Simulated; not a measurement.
Charge is removed step by step from the 5s1/2 level of Fr13+, starting from [Xe] 4f14 5d6. Calculated with a radial shooting solver on a logarithmic mesh with Libxc functionals: Dirac Kohn-Sham, PBE, spin-unpolarised, spherical densities, finite nucleus; open shells fill j = l - 1/2 first; Fermi nuclear charge, rms radius 5.6951 fm.

removed (e),E - E(0) (eV),eigenvalue (eV),E minus straight line (eV)
0,0.000,-434.53,0.000
0.1,43.596,-437.39,-1.296
0.2,87.479,-440.26,-2.305
0.3,131.65,-443.14,-3.027
0.4,176.11,-446.02,-3.462
0.5,220.85,-448.90,-3.608
0.6,265.89,-451.79,-3.465
0.7,311.21,-454.68,-3.033
0.8,356.83,-457.58,-2.312
0.9,402.73,-460.48,-1.301
1,448.92,-463.39,0.000

Removing the whole electron costs 448.92 eV by Delta-SCF, against 434.53 eV from minus the eigenvalue at the starting occupation. Slater's transition state (half an electron removed) gives 448.90 eV. Integrating minus the eigenvalue over the occupation (Janak's theorem) gives 448.92 eV. The mean slope of the eigenvalue, de/dn, is 28.9 eV per electron.

Cost: 11 timed runs behind this took 0.2 to 0.21 s of wall time each (median 0.21 s), on one thread (processor not recorded).
